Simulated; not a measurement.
Values are calculated unless marked as measured or tabulated.
Valence configurations of Hs2+ (all share [Rn]). Level of theory: Dirac Kohn-Sham, PBEsol, spin-unpolarised, spherical densities, finite nucleus; open shells are shared between the two j in proportion to 2j + 1; Fermi nuclear charge, rms radius 5.97 fm (estimated from 0.836 A^(1/3) + 0.57 fm) (a radial shooting solver on a logarithmic mesh with Libxc functionals). Energies are relative to 5f14 6d5 7s1; eigenvalues in eV.

valence,E (eV),e(5f5/2),e(5f7/2),e(6d3/2),e(6d5/2),e(7p1/2)
5f14 6d4 7s2,-0.510,-66.295,-61.793,-25.850,-23.475,-
5f14 6d4.5 7s1.5,-0.312,-65.230,-60.730,-25.157,-22.831,-
5f14 6d5 7s1,0.000,-64.186,-59.688,-24.474,-22.195,-
5f14 6d6,0.952,-62.163,-57.670,-23.142,-20.955,-
5f14 6d4 7s1 7p1,9.361,-68.153,-63.648,-27.387,-24.953,-18.580
5f13.5 6d5 7s1.5,19.734,-68.370,-63.803,-25.929,-23.494,-
5f13 6d6 7s1,40.901,-70.429,-65.797,-25.974,-23.479,-
5f13 6d5 7s2,41.190,-72.624,-67.987,-27.416,-24.823,-
5f13 6d5 7s1 7p1,51.402,-74.481,-69.843,-28.979,-26.329,-18.979
5f12 6d5 7s1 7p2,111.44,-84.996,-80.215,-33.577,-30.554,-20.984

NIST lists [Rn] 5f14 6d5 7s1 as the ground configuration; this level of theory puts 5f14 6d4 7s2 lower, by 0.510 eV. The energies are those of spherical spin-averaged densities, not of single terms.

Cost: 10 timed runs behind this took 0.19 to 0.2 s of wall time each (median 0.19 s), on one thread of Arm Neoverse V2. The hosts were shared, so the times are rough.
